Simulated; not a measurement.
```yaml
crystal:
  periodic: [false, false, false]
  atoms:
    - {symbol: Cr, position_ang: [-0.043633, 0.028889, 0.033885]}
    - {symbol: C, position_ang: [0.053456, 0.012580, 1.894885]}
    - {symbol: O, position_ang: [-0.020823, 0.004023, 3.038073]}
    - {symbol: C, position_ang: [0.004701, -0.062918, -1.829419]}
    - {symbol: O, position_ang: [0.001994, -0.042361, -3.084177]}
    - {symbol: C, position_ang: [1.886451, 0.063270, -0.050788]}
    - {symbol: O, position_ang: [3.076231, 0.024484, 0.005258]}
    - {symbol: C, position_ang: [-1.926360, 0.021198, -0.005602]}
    - {symbol: O, position_ang: [-2.989959, -0.015651, -0.010712]}
    - {symbol: C, position_ang: [0.021934, 1.861273, 0.018097]}
    - {symbol: O, position_ang: [-0.026165, 3.002439, -0.005625]}
    - {symbol: C, position_ang: [0.005600, -1.918545, 0.032731]}
    - {symbol: O, position_ang: [-0.031331, -3.075141, -0.009623]}
basis:
  gaussian: {orbitals: STO-3G}
hamiltonian: {xc: {name: wB97X-V}}
scf: {lower_state_search: full}
output: {forces: true}
```

```sh
$ dft run in.yaml --threads 4 --pin off --events-out ev --progress --plain --max-ram 9574MiB
```

Shortened log:

```
Functional definition: wB97X-V
1125 factors; integrals over basis functions are off by at most 1.3e-4 eV
298 factors; integrals over basis functions are off by at most 4.8e-7 eV
mean field evaluation 1: about -46323.5725 eV, gradient 1.4e2 eV
mean field evaluation 2: about -46323.5398 eV, gradient 1.4e2 eV
mean field evaluation 4: about -46359.4831 eV, gradient 4.8e1 eV
mean field evaluation 8: about -46368.4711 eV, gradient 4.1e0 eV
mean field evaluation 16: about -46368.5037 eV, gradient 2.4e-2 eV
mean field evaluation 32: about -46295.8962 eV, gradient 1.4e2 eV
mean field -46368.50367225 eV, -1704.0110802545 hartree, gradient 5.8e-5 eV, S^2 0.000000; 3 other end points of the search recorded, 0 dependent functions left out
reference -46368.50367138 eV, -1704.0110802226 hartree; 54, 54 occupied and 24, 24 virtual orbitals, 1125 factors
Total energy: -46368.50367138 eV, -1704.0110802226 hartree
Atom 0 at    -0.043633     0.028889     0.033885 Å, force     2.309805    -1.171370    -1.162424 eV/Å
Atom 1 at     0.053456     0.012580     1.894885 Å, force    -0.316511     0.033311    -9.820111 eV/Å
Atom 2 at    -0.020823     0.004023     3.038073 Å, force    -0.157228    -0.076516     7.543037 eV/Å
Atom 3 at     0.004701    -0.062918    -1.829419 Å, force    -0.508780     0.433817    -2.010953 eV/Å
Atom 4 at     0.001994    -0.042361    -3.084177 Å, force     0.176595    -0.198161     4.783651 eV/Å
Atom 5 at     1.886451     0.063270    -0.050788 Å, force    -4.158153    -0.270240     0.475417 eV/Å
Atom 6 at     3.076231     0.024484     0.005258 Å, force     0.938303     0.099069    -0.161779 eV/Å
Atom 7 at    -1.926360     0.021198    -0.005602 Å, force    26.181081     0.738416     0.457152 eV/Å
Atom 8 at    -2.989959    -0.015651    -0.010712 Å, force   -23.687101    -0.724210    -0.263765 eV/Å
Atom 9 at     0.021934     1.861273     0.018097 Å, force    -0.421373   -10.238703     0.197205 eV/Å
Atom 10 at    -0.026165     3.002439    -0.005625 Å, force    -0.057892     8.200573    -0.158438 eV/Å
Atom 11 at     0.005600    -1.918545     0.032731 Å, force    -0.316925     8.417366     0.315260 eV/Å
Atom 12 at    -0.031331    -3.075141    -0.009623 Å, force     0.018179    -5.243352    -0.194251 eV/Å
Dipole moment:    -0.060410    -0.114890     0.139667 e Å
```

Run time 18 s (4 threads of Intel Xeon Platinum 8259CL on a shared host).

The restricted singlet is unstable towards broken spin symmetry in Hartree–Fock (as tested in another run); at RKS ωB97X-V/STO-3G this wasn't settled.
